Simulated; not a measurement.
Values are calculated unless marked as measured or tabulated.
Ionisation of Bh12+, [Rn] 5f9, to Bh13+, [Rn] 5f8, under several functionals. Dirac Kohn-Sham, spin-unpolarised, spherical densities, finite nucleus; open shells fill j = l - 1/2 first; a radial shooting solver on a logarithmic mesh with Libxc functionals. Known Delta-SCF values: OLYP 257.55 eV. What does SOGGA give, and what is its highest occupied eigenvalue?

Answer. 256.27 eV by Delta-SCF; the 6p3/2 eigenvalue is -219.38 eV. NIST: 255 eV (theoretical).

Beside tabulated values, note that spin-unpolarised runs miss the spin-polarisation part of the exchange energy of open shells.

Time and hardware: 14 timed runs behind this took 0.26 to 0.27 s of wall time each (median 0.26 s), on one thread (processor not recorded).
